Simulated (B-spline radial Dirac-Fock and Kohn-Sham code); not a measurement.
Compton profile of Bk⁴⁴⁺

System: the Bk⁴⁴⁺ ion, [Kr] 4d10 4f7.

The run's input, task.json:

```json
{"items": [{
  "Z": 97,
  "q": 44,
  "cfg": [[1, 0, 2], [2, 0, 2], [2, 1, 6], [3, 0, 2], [3, 1, 6], [3, 2, 10], [4, 0, 2], [4, 1, 6], [4, 2, 10], [4, 3, 7]],
  "A": 247,
  "rrms": 5.8153,
  "do": ["scatter"],
  "s": [0.0, 0.07, 0.09, 0.11, 0.14, 0.18, 0.22, 0.27, 0.34, 0.43, 0.53, 0.66, 0.82, 1.02, 1.28, 1.59, 1.98, 2.47, 3.07, 3.83, 4.77, 5.94, 7.41],
  "pz": [0, 0.1, 0.2, 0.3, 0.4, 0.5, 0.6, 0.8, 1.0, 1.2, 1.4, 1.6, 1.8, 2.0, 2.5, 3.0, 4.0, 5.0, 7.0, 10.0, 15.0, 20.0, 30.0, 40.0, 60.0, 100.0],
  "hv_scatter": [1000, 2000, 5000, 8047.8, 17479.3, 30000, 500000, 1000000]
}]}
```

Run with: `python xray_run.py task.json out`

These are calculated numbers from an atomic code on a B-spline grid; the model is the impulse approximation on Dirac-Fock densities. pz is in atomic units of momentum; subshell profiles are per electron, for a selection of subshells; open shells are spread over both j values by their weights.

```
 pz   J total   J 3d5/2   J 4p1/2   J 4d5/2   J 4f7/2
  0     2.055    0.0234    0.0625    0.0511    0.0385
0.6     2.050    0.0234    0.0625    0.0511    0.0385
0.8     2.047    0.0234    0.0625    0.0511    0.0385
  1     2.042    0.0234    0.0624    0.0511    0.0385
1.2     2.036    0.0234    0.0624    0.0511    0.0385
1.4     2.030    0.0234    0.0623    0.0511    0.0385
1.6     2.022    0.0234    0.0622    0.0511    0.0385
1.8     2.013    0.0234    0.0620    0.0511    0.0385
  2     2.003    0.0234    0.0618    0.0511    0.0385
2.5     1.973    0.0234    0.0609    0.0510    0.0385
  3     1.935    0.0234    0.0594    0.0508    0.0385
  4     1.836    0.0234    0.0543    0.0498    0.0384
  5     1.709    0.0233    0.0467    0.0472    0.0381
  7     1.399    0.0231    0.0281    0.0368    0.0358
 10    0.9534    0.0221   0.00921    0.0166    0.0270
 15    0.5243    0.0176   0.00501   0.00321    0.0108
 20    0.3194    0.0115   0.00350   0.00259   0.00337
 30    0.1358   0.00348  0.000512   0.00130  0.000309
 40   0.06653  0.000922  0.000290  0.000378  3.54e-05
 60   0.02215  7.68e-05  0.000183  3.17e-05    < 1e-6
100  0.005427  1.63e-06  3.04e-05    < 1e-6    < 1e-6
```

J(0) = 2.055. The 4d5/2 subshell gives the largest part, 15 %.

Mean momentum ⟨p⟩ by subshell (a.u.): 1s1/2 124, 2s1/2 43.9, 2p1/2 56.7, 2p3/2 44.0, 3s1/2 21.7, 3p1/2 25.7, 3p3/2 22.0, 3d3/2 26.4, 3d5/2 25.3, 4s1/2 12.2, 4p1/2 13.8, 4p3/2 12.4, 4d3/2 14.0, 4d5/2 13.5, 4f5/2 15.1, 4f7/2 14.9.
